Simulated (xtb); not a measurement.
xtb input:

```bash
xtb mol.xyz --gfn 1 --sp --chrg 0 --uhf 1
```
mol.xyz:
```
9

O      2.17999200     0.55115905    -0.77928223
C      0.89200408     0.62343123    -0.37466381
C      0.04587317     1.65262652    -0.43303856
C     -1.30556944     1.50229663    -0.04328327
C     -1.59949336     0.24289760     0.37073692
Se    -0.11054633    -0.90279165     0.25318616
H      2.68565668    -0.02214237    -0.19187648
H     -2.02587881     2.30781201    -0.05083539
H     -2.53802542    -0.12753749     0.75013270
```

**Question.** What final total energy does it print?

**Answer.** -17.98672 Eh (GFN1-xTB).
